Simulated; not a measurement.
The numbers below are computed, except where a source is named.
Es32+, configuration [Kr] 4d10 4f14 5s2 5p3 5f2 (not the ground configuration). Code: a radial shooting solver on a logarithmic mesh with Libxc functionals. Model: scalar-relativistic Kohn-Sham, PBEsol, spin-unpolarised, spherical densities, point nucleus.

Unscreened Slater integrals over Kohn-Sham orbitals (cm^-1). Empty in this configuration: 5d.

integral    value
F0(5f,5f)  291110
F2(5f,5f)  150890
F4(5f,5f)  103500
F6(5f,5f)   78456
F0(5f,5p)  308530
F2(5f,5p)  158760
G2(5f,5p)  149220
G4(5f,5p)  104570
F0(5f,5s)  319230
G3(5f,5s)  113700
F0(5f,4f)  368910
F2(5f,4f)  112960
F4(5f,4f)   57262
F6(5f,4f)   37247
G0(5f,4f)   33233
G2(5f,4f)   44585
G4(5f,4f)   35828
G6(5f,4f)   28401
F0(5f,5d)  299200
F2(5f,5d)  155320
F4(5f,5d)  106660
G1(5f,5d)  192200
G3(5f,5d)  124110
G5(5f,5d)   91194
F0(5p,5p)  331430
F2(5p,5p)  178140
F0(5p,5s)  345520
G1(5p,5s)  227240
F0(5p,4f)  404300
F2(5p,4f)  134320
G2(5p,4f)   40164
G4(5p,4f)   38089
F0(5p,5d)  319250
F2(5p,5d)  168800
G1(5p,5d)  213140
G3(5p,5d)  136210
F0(5s,5s)  362760
F0(5s,4f)  434200
G3(5s,4f)   50569
F0(5s,5d)  331240
G2(5s,5d)  155000
F0(4f,4f)  659550
F2(4f,4f)  345800
F4(4f,4f)  224720
F6(4f,4f)  164100
F0(4f,5d)  383420
F2(4f,5d)  119440
F4(4f,5d)   61379
G1(4f,5d)   34189
G3(4f,5d)   37193
G5(4f,5d)   31687
F0(5d,5d)  308830
F2(5d,5d)  163270
F4(5d,5d)  113350

Derived for the open shells (J is the average intra-shell exchange parameter used in DFT+U). 5p: J = F2/5 = 35630 cm^-1. 5f: F4/F2 = 0.686, F6/F2 = 0.520, J = (286 F2 + 195 F4 + 250 F6)/6435 = 12890 cm^-1.

Time and hardware: the run behind this needed 0.16 s on one thread of Arm Neoverse V2. The host was shared, so the time is rough.
